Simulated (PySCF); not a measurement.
magnesium atom (Mg), singlet.

PySCF was given this input:
```python
from pyscf import gto, scf

mol = gto.M(
    atom='''
Mg    0.000000    0.000000    0.000000
''',
    basis='def2-tzvp',
    charge=0,
    spin=0,
    verbose=4,
)

mf = scf.RHF(mol)
mf = mf.density_fit(auxbasis='def2-universal-jkfit')
mf.kernel()
```

**Question.** What does this run give for the HOMO-LUMO gap, dipole moment, number of basis functions, total energy?

**Answer.** 
```
Item                              Value
-------------------------  ------------
HOMO-LUMO gap                   8.38 eV
dipole moment                    0.00 D
number of basis functions            32
total energy               -199.6066 Eh
```
